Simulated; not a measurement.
Species: Bh15+. Configuration: [Rn] 5f6. Method: scalar-relativistic Kohn-Sham, PBEsol, spin-polarised, spherical densities, finite nucleus; open shells are filled with parallel spins first (spin-orbit coupling, left out, can overturn this in heavy ions); Fermi nuclear charge, rms radius 5.97 fm (estimated from 0.836 A^(1/3) + 0.57 fm); computed with a radial shooting solver on a logarithmic mesh with Libxc functionals. Some entries of the table are withheld. Estimate them.

| orbital | occ. | eigenvalue (hartree) | r(max) (bohr) |
|---|---|---|---|
| 1s down | 1 | -6252.322 | 0.005942 |
| 1s up | 1 | -6252.322 | 0.005942 |
| 2s up | 1 | -1254.385 | 0.03749 |
| 2s down | 1 | -1254.382 | 0.03749 |
| 2p up | 3 | -975.1260 | 0.03390 |
| 2p down | 3 | -975.1224 | 0.03390 |
| 3s up | 1 | -340.6157 | 0.1077 |
| 3s down | 1 | -340.5543 | 0.1077 |
| 3p up | 3 | -265.5428 | 0.1147 |
| 3p down | 3 | -265.4757 | 0.1147 |
| 3d up | 5 | -215.3371 | 0.09469 |
| 3d down | 5 | -215.2823 | 0.09468 |
| 4s up | 1 | -103.1099 | 0.2385 |
| 4s down | 1 | -103.0691 | 0.2385 |
| 4p up | 3 | -78.72046 | 0.2630 |
| 4p down | 3 | -78.68500 | 0.2631 |
| 4d up | 5 | -59.58765 | 0.2655 |
| 4d down | 5 | -59.54727 | 0.2655 |
| 4f up | 7 | -41.19513 | 0.2244 |
| 4f down | 7 | -41.13449 | 0.2246 |
| 5s up | 1 | -34.03092 | 0.4774 |
| 5s down | 1 | -33.85832 | 0.4767 |
| 5p up | 3 | -25.88084 | 0.5393 |
| 5p down | 3 | -25.67353 | 0.5384 |
| 5d up | 5 | -18.87756 | 0.5909 |
| 5d down | 5 | -18.65834 | 0.5899 |
| 6s up | 1 | -13.62992 | (1) |
| 6s down | 1 | -13.48365 | (2) |
| 5f up | 6 | -12.23023 | 0.6491 |
| 5f down | 0 | -12.01839 | 0.6485 |
| 6p up | 3 | (3) | (4) |
| 6p down | 3 | (5) | (6) |

Answer. 
(1) 6s up r(max) (bohr): 0.9182
(2) 6s down r(max) (bohr): 0.9213
(3) 6p up eigenvalue (hartree): -10.93594
(4) 6p up r(max) (bohr): 1.059
(5) 6p down eigenvalue (hartree): -10.83536
(6) 6p down r(max) (bohr): 1.065

The run behind this took 0.35 s of wall time on one thread (processor not recorded).
